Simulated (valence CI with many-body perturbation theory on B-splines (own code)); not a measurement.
Forbidden lines of Cn VII

Computed by relativistic CI+MBPT: six valence electrons over a frozen Dirac-Fock core [Rn] 5f14, radial functions for each j: 7 s, 7 p, 8 d, 6 f, 4 g, 1 h, with the one-electron correlation potential Σ1, the two-electron term Σ2, the three-electron term Σ3, Breit, model QED; selected CI, second order for the rest, scaled by the run's own slope (own B-spline code, finite nucleus).

No measured spectrum was set against this ion. As an estimate, terms of the open shell hold to 2 to 4 % of their energy, and close levels can change places; different configurations can be misplaced against each other by 1,000 to 8,000 cm⁻¹. Among the levels kept, up to 1100 cm⁻¹ of a level comes from second order outside the variational space, and about a tenth of that is noise between levels of different J, which matters for small intervals. Only levels of the ground parity were solved; by the run's estimate the other parity begins above the list, which can be wrong where configurations are misplaced. The start configuration was taken from a lighter ion of the sequence.

Lines 51 to 100 of 116 in falling wavelength, among levels below 9.579 eV, chosen from the decays that carry over 1 % of a level's rate. Wavelengths and rates use the calculated energies, so an error of 2000 cm⁻¹ moves a line at 3306 Å by 6.6 % and its rate by three times that or more. Electric multipoles are in the length gauge, E1 and E2 with the static RPA response of the core. Weak lines are less certain than strong ones. Lines between different terms over intervals too small for the method are left out, as are lines whose strength nearly cancels. Where a level lies close to another of its J and parity, the split of strength between their lines is uncertain. The highest levels of a list are the least certain.

Levels are named by their leading jj configuration (3d3/2^4 stands for four electrons in 3d with j = 3/2), which in mixed levels can hold well under half, so a name can repeat and another be missing. Letters in brackets count levels of one name in rising energy.

```tsv
λ vac (Å)	Upper	Lower	Type	A (s⁻¹)	Branch %
3317	(6d3/2^2 6d5/2^4) J=5	(6d3/2^3 6d5/2^3) J=6	M1	3.13e+02	56.0
3306	(6d3/2^2 6d5/2^4) J=2 [b]	(6d3/2^3 6d5/2^3) J=2 [b]	M1	1.46e+02	16.0
3267	(6d3/2^3 6d5/2^2 7s) J=3	(6d3/2^3 6d5/2^3) J=3 [b]	M1	7.07e+01	11.1
3183	(6d3/2^2 6d5/2^4) J=3 [b]	(6d3/2^3 6d5/2^3) J=3 [b]	M1	2.38e+02	38.1
3154	(6d3/2^3 6d5/2^3) J=1 [b]	(6d3/2^4 6d5/2^2) J=0	M1	2.02e+02	72.5
3125	(6d3/2^2 6d5/2^4) J=5	(6d3/2^3 6d5/2^3) J=5	M1	1.72e+02	30.6
3097	(6d3/2^3 6d5/2^3) J=3 [b]	(6d3/2^4 6d5/2^2) J=2	M1	1.50e+01	4.9
3091	(6d3/2^2 6d5/2^4) J=2 [a]	(6d3/2^3 6d5/2^3) J=3 [a]	M1	9.02e+02	78.1
3055	(6d3/2^2 6d5/2^4) J=1	(6d3/2^3 6d5/2^3) J=2 [a]	M1	6.19e+01	8.0
2944	(6d3/2^4 6d5/2 7s) J=2	(6d3/2^3 6d5/2^3) J=1 [a]	M1	6.36e+01	14.4
2890	(6d3/2^3 6d5/2^3) J=2 [a]	(6d3/2^4 6d5/2^2) J=2	M1	3.34e+02	96.7
2832	(6d3/2^2 6d5/2^4) J=6	(6d3/2^3 6d5/2^3) J=6	M1	2.79e+02	66.9
2795	(6d3/2^2 6d5/2^4) J=4 [a]	(6d3/2^3 6d5/2^3) J=4 [a]	M1	8.97e+02	79.7
2785	(6d3/2^2 6d5/2^4) J=2 [b]	(6d3/2^3 6d5/2^3) J=2 [a]	M1	2.37e+02	26.0
2764	(6d3/2^3 6d5/2^3) J=5	(6d3/2^4 6d5/2^2) J=4	M1	1.15e+02	95.1
2764	(6d3/2^3 6d5/2^3) J=5	(6d3/2^4 6d5/2^2) J=4	E2	1.92e+00	1.6
2747	(6d3/2^2 6d5/2^4) J=4 [b]	(6d3/2^3 6d5/2^3) J=3 [b]	M1	4.58e+01	9.1
2747	(6d3/2^2 6d5/2^4) J=3 [a]	(6d3/2^3 6d5/2^3) J=4 [a]	M1	3.34e+02	37.4
2691	(6d3/2^2 6d5/2^4) J=6	(6d3/2^3 6d5/2^3) J=5	M1	1.25e+02	30.1
2659	(6d3/2^4 6d5/2 7s) J=2	(6d3/2^3 6d5/2^3) J=3 [a]	M1	9.99e+01	22.6
2637	(6d3/2^3 6d5/2^3) J=3 [b]	(6d3/2^4 6d5/2^2) J=4	M1	2.79e+02	91.7
2629	(6d3/2^3 6d5/2^3) J=6	(6d3/2^4 6d5/2^2) J=4	E2	4.64e-02	54.1
2621	(6d3/2^2 6d5/2^4) J=4 [b]	(6d3/2^3 6d5/2^3) J=5	M1	3.19e+02	63.2
2616	(6d3/2^2 6d5/2^4) J=2 [b]	(6d3/2^3 6d5/2^3) J=3 [b]	M1	1.91e+02	20.9
2553	(6d3/2^4 6d5/2 7s) J=3	(6d3/2^4 6d5/2^2) J=2	M1	2.47e+01	33.7
2526	(6d3/2^2 6d5/2^4) J=5	(6d3/2^3 6d5/2^3) J=4 [a]	M1	2.99e+01	5.3
2498	(6d3/2^2 6d5/2^4) J=4 [a]	(6d3/2^3 6d5/2^3) J=3 [a]	M1	2.48e+01	2.2
2484	(6d3/2^3 6d5/2^3) J=2 [b]	(6d3/2^4 6d5/2^2) J=2	M1	1.08e+02	56.7
2484	(6d3/2^3 6d5/2^3) J=2 [b]	(6d3/2^4 6d5/2^2) J=2	E2	6.75e+00	3.5
2459	(6d3/2^2 6d5/2^4) J=3 [a]	(6d3/2^3 6d5/2^3) J=3 [a]	M1	3.90e+02	43.6
2454	(6d3/2^2 6d5/2^4) J=3 [b]	(6d3/2^3 6d5/2^3) J=4 [a]	M1	6.89e+01	11.0
2360	(6d3/2^3 6d5/2^3) J=0	(6d3/2^4 6d5/2^2) J=2	E2	2.95e+01	47.7
2338	(6d3/2^3 6d5/2^3) J=1 [b]	(6d3/2^4 6d5/2^2) J=2	M1	3.21e+01	11.5
2338	(6d3/2^3 6d5/2^3) J=1 [b]	(6d3/2^4 6d5/2^2) J=2	E2	6.61e+00	2.4
2263	(6d3/2^3 6d5/2^2 7s) J=3	(6d3/2^3 6d5/2^3) J=3 [a]	M1	4.26e+01	6.7
2232	(6d3/2^4 6d5/2 7s) J=3	(6d3/2^4 6d5/2^2) J=4	E2	2.39e+01	32.6
2232	(6d3/2^4 6d5/2 7s) J=3	(6d3/2^4 6d5/2^2) J=4	M1	7.21e+00	9.8
2223	(6d3/2^2 6d5/2^4) J=1	(6d3/2^3 6d5/2^3) J=1 [a]	M1	3.06e+02	39.6
2222	(6d3/2^2 6d5/2^4) J=3 [b]	(6d3/2^3 6d5/2^3) J=3 [a]	M1	2.79e+01	4.5
2210	(6d3/2^4 6d5/2 7s) J=2	(6d3/2^4 6d5/2^2) J=0	E2	8.32e+00	1.9
2179	(6d3/2^3 6d5/2^3) J=2 [b]	(6d3/2^4 6d5/2^2) J=4	E2	2.08e+00	1.1
2161	(6d3/2^3 6d5/2^3) J=4 [b]	(6d3/2^4 6d5/2^2) J=2	E2	1.93e+00	3.4
2102	(6d3/2^3 6d5/2^3) J=3 [c]	(6d3/2^4 6d5/2^2) J=2	M1	9.45e+01	39.8
2000	(6d3/2^2 6d5/2^4) J=4 [b]	(6d3/2^3 6d5/2^3) J=3 [a]	M1	3.94e+01	7.8
1959	(6d3/2^2 6d5/2^4) J=2 [a]	(6d3/2^4 6d5/2^2) J=2	M1	2.29e+01	2.0
1930	(6d3/2^2 6d5/2^4) J=2 [b]	(6d3/2^3 6d5/2^3) J=3 [a]	M1	1.35e+02	14.8
1930	(6d3/2^2 6d5/2^4) J=2 [b]	(6d3/2^3 6d5/2^3) J=3 [a]	E2	1.01e+01	1.1
1926	(6d3/2^3 6d5/2^3) J=4 [b]	(6d3/2^4 6d5/2^2) J=4	M1	1.63e+01	28.9
1926	(6d3/2^3 6d5/2^3) J=4 [b]	(6d3/2^4 6d5/2^2) J=4	E2	6.26e+00	11.1
1879	(6d3/2^3 6d5/2^3) J=3 [c]	(6d3/2^4 6d5/2^2) J=4	M1	1.17e+02	49.4
```

Cost: the calculation behind this took 37 min (wall time) on one thread of Intel Xeon at 2.3 GHz. The host was shared with other jobs, which can slow a run.
